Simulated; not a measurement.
The numbers below are computed, except where a source is named.
Species: Pa2+. Configuration: [Rn] 5f2 6d1.

Level of theory: scalar-relativistic Kohn-Sham, r2SCAN, spin-polarised, spherical densities, finite nucleus; open shells are filled with parallel spins first (spin-orbit coupling, left out, can overturn this in heavy ions); meta-GGA in the generalised Kohn-Sham scheme; Fermi nuclear charge, rms radius 5.6995 fm (a radial shooting solver on a logarithmic mesh with Libxc functionals).

Energy parts (eV):
| part | energy |
|---|---|
| total | -739964.13 |
| kinetic | 865357.58 |
| electron-nucleus | -1867639.50 |
| Hartree | 274908.59 |
| exchange-correlation | -12590.81 |

Orbitals (lengths in bohr, moments of r in powers of bohr; r(90%) holds 90 % of the orbital's charge):
orbital  occ.  eigenvalue (eV)  r(90%)   <1/r>
1s up       1        -113030.1  0.0257   120.2
1s down     1        -113030.1  0.0257   120.2
2s up       1        -21092.58  0.0910   28.35
2s down     1        -21092.56  0.0910   28.35
2p up       3        -17598.01  0.0885   23.82
2p down     3        -17598.00  0.0885   23.82
3s up       1        -5329.158   0.221   10.47
3s down     1        -5328.936   0.221   10.47
3p up       3        -4352.606   0.231   9.190
3p down     3        -4352.377   0.231   9.191
3d up       5        -3486.619   0.217   8.528
3d down     5        -3486.437   0.217   8.528
4s up       1        -1365.752   0.466   4.558
4s down     1        -1365.628   0.466   4.558
4p up       3        -1045.381   0.506   4.027
4p down     3        -1045.295   0.506   4.027
4d up       5        -715.5981   0.538   3.635
4d down     5        -715.4941   0.538   3.635
4f up       7        -364.8651   0.562   3.285
4f down     7        -364.6619   0.562   3.285
5s up       1        -311.8261   0.966   2.033
5s down     1        -311.1080   0.965   2.036
5p up       3        -213.9133    1.09   1.759
5p down     3        -212.8965    1.09   1.763
5d up       5        -108.2091    1.32   1.455
5d down     5        -106.8582    1.32   1.459
5f up       2         -15.3173    2.51  0.8716
5f down     0         -13.4689    2.47  0.8817
6s up       1         -60.0694    2.16  0.8665
6s down     1         -58.5744    2.16  0.8644
6p up       3         -36.4392    2.66  0.6962
6p down     3         -34.9458    2.65  0.6965
6d up       1         -14.2613    4.11  0.4597
6d down     0         -12.2433    4.14  0.4661

The highest occupied level is 6d up at -14.261 eV. Spin moment in Bohr magnetons: 3. The density falls to 0.001 e/bohr^3 at r = 4.07 bohr. The electron density at the nucleus is 6.295e+06 e/bohr^3 (large components only). Summed over all electrons, <r^2> = 62.27 bohr^2, which gives a Langevin (diamagnetic) susceptibility term of -49.3 x 10^-6 cm^3/mol. For comparison, the ionisation energy in NIST's Atomic Spectra Database is 18.6 eV (semi-empirical). In exact Kohn-Sham theory the highest level is minus the ionisation energy, but local and semilocal functionals leave it too shallow, through self-interaction and a potential that decays too fast; potentials with the right tail come closer.

Time and hardware: the run behind this took 0.32 s of wall time on one thread (processor not recorded).
